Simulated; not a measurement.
Results of a calculation; reference values are marked as such.
Sg IX, configuration [Rn] 5f12.

Level of theory: Dirac Kohn-Sham, PBE, spin-unpolarised, spherical densities, finite nucleus; open shells are shared between the two j in proportion to 2j + 1; Fermi nuclear charge, rms radius 5.97 fm (estimated from 0.836 A^(1/3) + 0.57 fm) (a radial shooting solver on a logarithmic mesh with Libxc functionals).

Energy parts (eV):
part                       energy
total                 -1108313.64
kinetic                1495093.99
electron-nucleus      -2977487.37
Hartree                 391070.51
exchange-correlation    -16990.77

Orbitals (lengths in bohr, moments of r in powers of bohr):
orbital     occ.  eigenvalue (eV)      <r^2>       <r^4>  small-component weight
1s1/2          2        -165234.9  0.0001705   8.828e-08                1.79e-01
2s1/2          2        -32791.03   0.002446  0.00001101                4.35e-02
2p1/2          2        -31859.99   0.001613   5.923e-06                4.40e-02
2p3/2          4        -23889.55   0.002764  0.00001509                3.45e-02
3s1/2          2        -8728.423    0.01601   0.0003930                1.52e-02
3p1/2          2        -8282.969    0.01410   0.0003217                1.53e-02
3p3/2          4        -6380.338    0.02008   0.0006320                1.25e-02
3d3/2          4        -5682.126    0.01479   0.0003852                1.24e-02
3d5/2          6        -5335.284    0.01633   0.0004605                1.17e-02
4s1/2          2        -2493.236    0.07235    0.007489                5.83e-03
4p1/2          2        -2280.089    0.07070    0.007318                5.74e-03
4p3/2          4        -1750.135    0.09539     0.01317                4.67e-03
4d3/2          4        -1416.445    0.09158     0.01277                4.44e-03
4d5/2          6        -1326.091    0.09883     0.01481                4.20e-03
4f5/2          6        -886.9005    0.08667     0.01281                3.86e-03
4f7/2          8        -860.9613    0.08991     0.01373                3.76e-03
5s1/2          2        -693.1050     0.2865      0.1142                2.12e-03
5p1/2          2        -601.1743     0.3006      0.1276                2.02e-03
5p3/2          4        -455.9940     0.4036      0.2300                1.59e-03
5d3/2          4        -321.4083     0.4678      0.3221                1.37e-03
5d5/2          6        -300.0848     0.5060      0.3772                1.28e-03
6s1/2          2        -199.3507      1.217       2.055                6.06e-04
6p1/2          2        -167.7302      1.397       2.743                5.29e-04
5f5/2    5.14286        -145.0702     0.7616      0.9704                8.64e-04
5f7/2    6.85714        -141.0123     0.7949       1.058                8.32e-04
6p3/2          4        -137.5830      1.900       5.032                3.97e-04

The highest occupied level is 6p3/2 at -137.58 eV. For comparison, the ionisation energy in NIST's Atomic Spectra Database is 152 eV (theoretical). In exact Kohn-Sham theory the highest level is minus the ionisation energy, but local and semilocal functionals leave it too shallow, through self-interaction and a potential that decays too fast; potentials with the right tail come closer. Summed over all electrons, <r^2> = 33.08 bohr^2, which gives a Langevin (diamagnetic) susceptibility term of -26.2 x 10^-6 cm^3/mol.

Beside tabulated values, note that spin-unpolarised runs miss the spin-polarisation part of the exchange energy of open shells.

The calculation behind this took 0.17 s on one thread (processor not recorded).
